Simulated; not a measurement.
Species: Pr4+. Configuration: [Xe] 4f1. All-electron calculation, scalar-relativistic Kohn-Sham, exchange-only LDA, spin-polarised, spherical densities, finite nucleus; open shells are filled with parallel spins first (spin-orbit coupling, left out, can overturn this in heavy ions); Fermi nuclear charge, rms radius 4.8919 fm. Program: a radial shooting solver on a logarithmic mesh with Libxc functionals.

Unscreened Slater integrals over Kohn-Sham orbitals (cm^-1). They are taken over the spin-up orbitals.

integral    value
F0(4f,4f)  216830
F2(4f,4f)  103770
F4(4f,4f)   65234
F6(4f,4f)   46964
F0(4f,5p)  145160
F2(4f,5p)   53241
G2(4f,5p)   27797
G4(4f,5p)   21793
F0(4f,5s)  159290
G3(4f,5s)   31659
F0(4f,4d)  241420
F2(4f,4d)  116120
F4(4f,4d)   74193
G1(4f,4d)  137370
G3(4f,4d)   86100
G5(4f,4d)   60836
F0(5p,5p)  122470
F2(5p,5p)   66429
F0(5p,5s)  129450
G1(5p,5s)   87430
F0(5p,4d)  151910
F2(5p,4d)   45246
G1(5p,4d)   13012
G3(5p,4d)   12757
F0(5s,5s)  138220
F0(5s,4d)  168170
G2(5s,4d)   18940
F0(4d,4d)  275480
F2(4d,4d)  140230
F4(4d,4d)   93854

Derived for the open shells (J is the average intra-shell exchange parameter used in DFT+U). 4f: F4/F2 = 0.629, F6/F2 = 0.453, J = (286 F2 + 195 F4 + 250 F6)/6435 = 8413 cm^-1.

Run time: the calculation behind this took 0.22 s (wall time) on one thread (processor not recorded).
